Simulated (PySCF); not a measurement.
Isomers of C4H11NSi2, one GFN2-xTB conformer each. Single-point energies are computed at PBE0/pcSseg-1 (PySCF, gas phase, no added dispersion term), electronic only.

Task: Rank them by PBE0/pcSseg-1 energy, lowest first (kcal/mol).
A. `[CH3:1][C@H:2]([C:3]#[N:4])[CH:5]([SiH3:6])[SiH3:7]` with C1–C2–C5–Si6 -174°
B. `[CH2:1]=[CH:2][Si@@H:3]1[CH2:4][CH2:5][SiH2:6][NH:7]1` with C1–C2–Si3–C4 91°, C2–Si3–C4–C5 -147°, Si3–C4–C5–Si6 36°, C4–C5–Si6–N7 -27°, C5–Si6–N7–Si3 6°

Result: B (0.0), A (44.8).

As drawn, the lower has an N–H bond and a C=C bond outside aromatic rings, which the higher lacks; the higher has a C≡N group, which the lower lacks. GFN2-xTB itself gives, in the same order: 0.0, 21.8. Both levels put the same isomer lowest.

Task: Which frontier levels, dipoles and rotational constants go with these structures?

Result: 
| SMILES | HOMO (eV, PBE0/pcSseg-1) | LUMO (eV) | dipole (D) | A, B, C (MHz) |
| --- | --- | --- | --- | --- |
| C=C[Si@@H]1CC[SiH2]N1 | -7.07 | -0.35 | 0.49 | 3213, 1218, 1035 |
| C[C@H](C#N)C([SiH3])[SiH3] | -8.63 | 0.07 | 3.85 | 1790, 1453, 1138 |

Of two timed runs behind this (PBE0/pcSseg-1 NMR shielding; inputs of 18 atoms), the shorter took 30 s of wall time and the longer 52 s, on one thread of Intel Xeon Platinum 8488C or Intel Xeon at 2.7 GHz. The hosts were shared, so the times are rough.
